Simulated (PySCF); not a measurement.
In(Cl)2(Me)(SH2) (CH₅Cl₂InS), SMILES S.[CH3][In]([Cl])[Cl] (of its parts, which are bonded in the computed structure), neutral, multiplicity 1.

Geometry: B3LYP-D3(BJ)/def2-SVP. The structure was generated by enumeration; whether it is a known compound was not checked. The def2 effective core potentials stand for the cores of In; spin–orbit coupling is left out.

Two levels are set side by side: PBE/def2-TZVP (PySCF) and B3LYP/def2-TZVP (PySCF). Same geometry, gas phase. Differences are taken from unrounded values.

| quantity | B3LYP | PBE | PBE minus B3LYP |
|---|---|---|---|
| orbital gap (eV) | 6.26 | 4.65 | -1.61 |
| highest occupied level (eV) | -7.87 | -6.85 | 1.02 |
| lowest empty level (eV) | -1.61 | -2.20 | -0.59 |
| dipole moment (D) | 4.84 | 4.76 | -0.07 |
| mean polarisability (bohr³) | 97.6 | 100.5 | 3.0 |

PBE's occupied levels lie high since its potential decays too fast outside the molecule; exact exchange lowers them and widens the gap. PBE's more diffuse valence density responds more strongly to a field. Differences between two approximate levels are no errors against the true value.

Rough cost on one machine, each run with all the roots and properties that it gave: B3LYP against PBE within a factor of 2.
